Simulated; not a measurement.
Harmonic frequencies (cm⁻¹) at PBE0-D4/def2-TZVP from the program: 232, 341, 369, 488, 546, 552, 813, 876, 1132, 1370, 2711, 3867.

Each molecule was computed in one conformer, which needn't be the lowest.

Q: Which molecule is it?
A. `CB(Cl)Br`
B. `FB[SiH3]`
C. `CB(F)I`
D. `OB(S)Cl`

A: D.

Wall-clock times of runs on species here: PBE0-D4/def2-TZVP vibrational analysis (4 runs), 35 s to 3.1 min each. They ran on 2 threads (processor not recorded). Development build of the program.
